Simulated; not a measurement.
Program: an electronic-structure code. Geometries: PBE0-D4/def2-TZVP. ΔE: electronic, gas phase. CBS: MP2 limit from def2 TZ/QZ plus the TZ coupled-cluster correction, frozen cores. This one scheme is used for every species. Functionals use def2-TZVPP. B3LYP here is the variant with VWN-RPA as its local correlation; programs differ in this. Scalar relativity is left out up to krypton. Each species was taken in one conformer, which may not be the lowest.

Consider the cleavage of the Si–Al bond: `O[SiH2][Al]([OH])[OH]` + `[NH2][ZnH]` → `O[SiH2][NH][ZnH]` + `[OH][AlH][OH]`.

```json
{"level": "r2SCAN-D4", "ΔE (kcal/mol)": "-22.3", "difference from CCSD(T)/CBS": "0.9"}
{"level": "PBE0-D4", "ΔE (kcal/mol)": "-19.5", "difference from CCSD(T)/CBS": "3.7"}
{"level": "ωB97M-V", "ΔE (kcal/mol)": "-24.3", "difference from CCSD(T)/CBS": "-1.1"}
{"level": "B2PLYP", "ΔE (kcal/mol)": "-22.7", "difference from CCSD(T)/CBS": "0.5"}
{"level": "PBE", "ΔE (kcal/mol)": "-16.4", "difference from CCSD(T)/CBS": "6.8"}
{"level": "r2SCAN", "ΔE (kcal/mol)": "-22.2", "difference from CCSD(T)/CBS": "1.0"}
{"level": "PBE0", "ΔE (kcal/mol)": "-19.1", "difference from CCSD(T)/CBS": "4.1"}
{"level": "B3LYP", "ΔE (kcal/mol)": "-20.6", "difference from CCSD(T)/CBS": "2.6"}
{"level": "HF/def2-TZVPP", "ΔE (kcal/mol)": "-27.0", "difference from CCSD(T)/CBS": "-3.8"}
{"level": "MP2/def2-TZVPP", "ΔE (kcal/mol)": "-25.2", "difference from CCSD(T)/CBS": "-2.0"}
{"level": "CCSD(T)/def2-TZVPP", "ΔE (kcal/mol)": "-23.6", "difference from CCSD(T)/CBS": "-0.4"}
{"level": "HF/def2-QZVPP", "ΔE (kcal/mol)": "-27.3", "difference from CCSD(T)/CBS": "-4.1"}
{"level": "MP2/def2-QZVPP", "ΔE (kcal/mol)": "-25.1", "difference from CCSD(T)/CBS": "-1.9"}
{"level": "SCS-MP2/def2-QZVPP", "ΔE (kcal/mol)": "-25.1", "difference from CCSD(T)/CBS": "-1.9"}
{"level": "HF/CBS(def2)", "ΔE (kcal/mol)": "-27.3", "difference from CCSD(T)/CBS": "-4.1"}
{"level": "CCSD/CBS(def2)", "ΔE (kcal/mol)": "-23.6", "difference from CCSD(T)/CBS": "-0.4"}
{"level": "CCSD(T)/CBS", "ΔE (kcal/mol)": "-23.2", "difference from CCSD(T)/CBS": "0"}
```

Largest T1 diagnostic among the species: 0.016.

The D4 term adds −0.9 kcal/mol with B3LYP and −0.4 kcal/mol with PBE0; it sums over pairs of atoms, weighted by their polarisabilities, and B3LYP, whose exchange is more repulsive, gets the larger term. From PBE to PBE0 (25 % exact exchange), in def2-TZVPP and without D4, ΔE moves by −2.8 kcal/mol.

Wall times of runs on species here (5 to 10 atoms): PBE0-D4/def2-TZVPP single point (4 runs), 0.45 to 3.2 s each on 2 to 4 threads; r2SCAN-D4/def2-TZVPP single point (4 runs), 0.75 to 5.5 s each on 2 to 4 threads; wB97M-V/def2-TZVPP single point (4 runs), 1.4 to 12 s each on 2 to 4 threads; PBE0-D4/def2-TZVP vibrational analysis (2 runs), 11 to 24 s each on 2 to 4 threads; PBE0-D4/def2-TZVP relaxation (4 runs), 2.6 to 79 s each on 2 to 4 threads; CCSD(T)/def2-TZVPP single point (2 runs), 2.7 s to 1.9 min each on 4 threads. They ran on various Arm Neoverse and Intel Xeon processors (where recorded). Some hosts were shared with other jobs. The program was a development build.
